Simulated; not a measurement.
Consider the ligand exchange at a Ge–C bond: `C[CH2][GeH2][CH3]` + HCl → `C[CH2][GeH2][Cl]` + CH₄.

Computed with an electronic-structure code on PBE0-D4/def2-TZVP structures; ΔE is electronic, products minus reactants. CCSD(T)/CBS adds triple-zeta CCSD(T) − MP2 to the extrapolated MP2 energy (def2 sets, frozen cores). This one scheme is used for every species. DFT in def2-TZVPP. For Ge outer-core shells are correlated without core-valence functions, which leaves a few kJ/mol of doubt a bond. Scalar relativity is left out up to krypton. One conformer a species, not always the lowest.

`C[CH2][GeH2][CH3]`:

```xyz
14

C    -1.827   -0.267    0.017
C    -0.882    0.905    0.243
Ge    0.904    0.617   -0.519
C     1.757   -0.950    0.282
H    -1.448   -1.186    0.473
H    -2.815   -0.076    0.446
H    -1.967   -0.468   -1.049
H    -0.760    1.102    1.313
H    -1.290    1.819   -0.196
H     0.774    0.406   -2.044
H     1.784    1.864   -0.281
H     1.166   -1.847    0.091
H     1.852   -0.819    1.361
H     2.753   -1.099   -0.137
```

HCl:

Cartesian coordinates in Å:
```
Cl 0.561 -0.247 0.183
H -0.561 0.247 -0.183
```

`C[CH2][GeH2][Cl]`:

```xyz
11

C    -1.032    0.536   -0.849
C    -0.581   -0.489    0.181
Ge    1.228   -0.174    0.835
Cl    2.558   -0.288   -0.873
H    -1.039    1.547   -0.434
H    -2.043    0.319   -1.204
H    -0.370    0.542   -1.718
H    -1.241   -0.491    1.054
H    -0.601   -1.500   -0.233
H     1.408    1.240    1.413
H     1.712   -1.242    1.827
```

CH₄:

```xyz
5

C     0.000    0.000    0.000
H     0.771    0.640    0.428
H    -0.327    0.414   -0.953
H    -0.848   -0.054    0.683
H     0.404   -1.000   -0.158
```

CCSD(T)/CBS gives -98.6 kJ/mol.

(1) Another level gave -91.7 kJ/mol. Which?
A. HF/def2-TZVPP
B. PBE-D4/def2-TZVPP
C. RPA@PBE/def2-TZVPP
D. BLYP-D4/def2-TZVPP

Largest T1 diagnostic among the species: 0.010.

## Answers

(1) C. RPA@PBE/def2-TZVPP -91.7, BLYP-D4 -105.3, PBE-D4 -101.1, HF/def2-TZVPP -117.6 kJ/mol.

In def2-TZVPP, CCSD(T) changes the Hartree–Fock value by +21.9 kJ/mol (the triples alone add +1.0 kJ/mol) and MP2 changes it by +18.8 kJ/mol. From BLYP to BHLYP (50 % exact exchange), in def2-TZVPP and without D4, ΔE moves by −3.8 kJ/mol. Leaving LDA and LC-ωPBE aside and taking each functional with its dispersion term where it has one, the values, not all of them listed here, spread over 10.0 kJ/mol, from BHLYP-D4 to revPBE-D4. LDA lies +7.3 kJ/mol from PBE without D4.

CCSD(T)/CBS has its own doubt, a few kJ/mol and more with outer-core shells, so smaller differences from it don't rank the levels.

Wall times of runs on species here (2 to 14 atoms): BLYP-D4/def2-TZVPP single point (4 runs), 0.2 to 1.9 s each on 2 to 4 threads; PBE-D4/def2-TZVPP single point (4 runs), 0.25 to 2.2 s each on 2 to 4 threads; PBE0-D4/def2-TZVPP single point (4 runs), 0.2 to 2.9 s each on 2 to 4 threads; LC-wPBE/def2-TZVPP single point, 2.4 s on 4 threads; PBE0-D4/def2-TZVP relaxation (4 runs), 0.65 to 18 s each on 2 to 4 threads; PBE0-D4/def2-TZVP vibrational analysis (4 runs), 1.5 s to 2.5 min each on 2 to 4 threads. The processor wasn't recorded. The program was a development build.
